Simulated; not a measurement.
Reactions of C4H8O3, SMILES `COCOC(C)=O`.

Calculated with an electronic-structure code (gas phase, PBE0-D4/def2-TZVP geometries, no zero-point term in ΔE). CBS: MP2 limit from def2 TZ/QZ plus the TZ coupled-cluster correction, frozen cores. This one scheme is used for every species. For Ge outer-core shells are correlated without core-valence functions, which leaves a few kJ/mol of doubt a bond. Scalar relativity is left out up to krypton. Each species was taken in one conformer, which may not be the lowest.

Order these by ΔE at CCSD(T)/CBS, lowest first. (An estimate is asked.)
A. `COCOC(C)=O` + CH₃NH₂ → `CNCOC` + acetic acid
B. `COCOC(C)=O` + NH₃ → `CC(N)=O` + `COCO`
C. `COCOC(C)=O` + `BC` → `BCC(C)=O` + `COCO`
D. `COCOC(C)=O` + `C[NH][ZnH]` → `C[N](C)[ZnH]` + `COCOC=O`
E. `COCOC(C)=O` + `[OH][GeH2][OH]` → `C[O][GeH2][OH]` + `COCOC=O`

A (-0.19 eV), B (+0.02 eV), C (+0.41 eV), D (+0.64 eV), E (+0.94 eV).

Largest T1 diagnostic: 0.015, for `C[NH][ZnH]`.

Wall times of runs on species here: PBE0-D4/def2-TZVP vibrational analysis (12 runs), 7.5 s to 3.2 min each. They ran on 2 to 4 threads of various AMD EPYC, Arm Neoverse and Intel Xeon processors (where recorded). Some shared hosts; development build.
